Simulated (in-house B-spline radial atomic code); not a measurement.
Ionisation energies along the 48-electron series, configuration [Kr] 4d10 4f2, as differences of self-consistent energies. NIST's values go from ground level to ground level; the uncertainty of those that are theory runs from under 0.1 % in few-electron ions to several per cent in heavy many-electron ones. Computed with a B-spline radial code for spherical atoms: non-relativistic Hartree-Fock, average of the configuration, point nuclei.

For ions that NIST doesn't list, the configuration is carried over from the isoelectronic series.

This level leaves out relativity, spin-orbit splitting included, which matters for heavy ions.

| ion | configuration after | ionisation energy (eV) | IE/(q+1)² (eV) | -ε less Coulomb ΔSCF (eV) | tabulated value (eV) | tabulated kind | computed minus tabulated (eV) |
| --- | --- | --- | --- | --- | --- | --- | --- |
| Lr55+ | [Kr] 4d10 4f1 | 3234.7 | 1.0315 | 2.5685 | 3150 | tabulated theory | 85 |
| Rf56+ | [Kr] 4d10 4f1 | ? | ? | ? | - | - | - |
| Db57+ | [Kr] 4d10 4f1 | 3453.4 | 1.0266 | 2.5822 | - | - | - |
| Sg58+ | [Kr] 4d10 4f1 | 3565.4 | 1.0242 | 2.5887 | - | - | - |
| Bh59+ | [Kr] 4d10 4f1 | ? | ? | ? | - | - | - |
| Hs60+ | [Kr] 4d10 4f1 | 3794.4 | 1.0197 | 2.6012 | - | - | - |
| Mt61+ | [Kr] 4d10 4f1 | 3911.4 | 1.0175 | 2.6072 | - | - | - |

(1) Fill in the row of Rf56+.

(2) Fill in the row of Bh59+.

Answers

(1) ionisation energy (eV): 3343.2; IE/(q+1)² (eV): 1.029; -ε less Coulomb ΔSCF (eV): 2.5755.

(2) ionisation energy (eV): 3679.0; IE/(q+1)² (eV): 1.0219; -ε less Coulomb ΔSCF (eV): 2.595.

Cost: 14 timed runs behind this took 0.05 to 0.09 s of wall time each (median 0.08 s), on one thread (processor not recorded).
